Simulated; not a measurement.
Computed with an electronic-structure code on PBE0-D4/def2-TZVP structures; ΔE is electronic, products minus reactants. CBS: MP2 limit from def2 TZ/QZ plus the TZ coupled-cluster correction, frozen cores. This one scheme is used for every species. DFT in def2-TZVPP. Each species was taken in one conformer, which may not be the lowest.

`C[Si](S)(Cl)C=O` + NH₃ → `C[Si](N)(S)Cl` + `C=O`  (ligand exchange at the Si–C bond)

```
             level  ΔE (eV)
            PBE-D4    -0.69
           PBE0-D4    -0.77
           ωB97M-V    -0.83
            B2PLYP    -0.83
            r2SCAN    -0.79
    MP2/def2-TZVPP    -0.86
SCS-MP2/def2-TZVPP    -0.86
    CCSD/CBS(def2)    -0.85
```

(1) What does CCSD(T)/CBS give? (Best estimate.)

Largest T1 diagnostic among the species: 0.015.

## Answers

(1) The program gave: -0.82 eV. The listed levels differ from it by 0.13, 0.05, -0.01, -0.01, 0.03, -0.04, -0.04, -0.03 eV.

From PBE to PBE0 (25 % exact exchange), in def2-TZVPP and without D4, ΔE moves by −0.09 eV. In def2-TZVPP, CCSD(T) changes the Hartree–Fock value by +0.14 eV (the triples alone add +0.03 eV) and MP2 changes it by +0.11 eV.

CCSD(T)/CBS has its own doubt, a few kJ/mol and more with outer-core shells, so smaller differences from it don't rank the levels.

Wall times of runs on species here (4 to 11 atoms): B97M-V/def2-TZVPP single point (2 runs), 1.1 to 1.2 s each on 2 threads; CCSD(T)/def2-TZVPP single point (4 runs), 1 s to 3.4 min each on 2 to 4 threads. They ran on various AMD EPYC, Arm Neoverse and Intel Xeon processors (where recorded). Some hosts were shared, so the times are rough. The program was a development build.
